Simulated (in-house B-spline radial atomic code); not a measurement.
Orbital energies and mean radii along the 114-electron series, configuration [Rn] 5f14 6d10 7s2 7p2. The effective charge is n√(-2ε), a non-relativistic measure. Computed with an all-electron radial atomic-structure program (B-spline basis): non-relativistic Hartree-Fock, average of the configuration, point nuclei.

For ions that NIST doesn't list, the configuration is carried over from the isoelectronic series.

This level leaves out relativity, spin-orbit splitting included, which matters for heavy ions.

| ion | Z | energy of 6d (Eh) | mean radius of 6d (bohr) | energy of 5p (Eh) | mean radius of 5p (bohr) | energy of 5f (Eh) | mean radius of 5f (bohr) | effective charge of 6d |
| --- | --- | --- | --- | --- | --- | --- | --- | --- |
| Fl | 114 | -1.1288 | 1.4738 | -19.113 | 0.54997 | -5.3406 | 0.64597 | 9.0152 |
| Mc+ | 115 | -1.6116 | 1.4082 | -20.302 | 0.54199 | -6.2143 | 0.63072 | 10.772 |
| Lv2+ | 116 | -2.1581 | 1.3501 | -21.571 | 0.53423 | -7.1675 | 0.61627 | 12.465 |
| Ts3+ | 117 | -2.7567 | 1.2983 | -22.909 | 0.52667 | -8.1883 | 0.60256 | 14.088 |
| Og4+ | 118 | -3.4015 | 1.2517 | -24.308 | 0.51931 | -9.2708 | 0.58952 | 15.649 |

**Question.** How does the screening of 6d change?

**Answer.** Z less the effective charge goes from 104.98 at Z = 114 to 102.35 at Z = 118.

Cost: 5 timed runs behind this needed 0.12 to 0.22 s of wall time each (median 0.13 s), on one thread (processor not recorded).
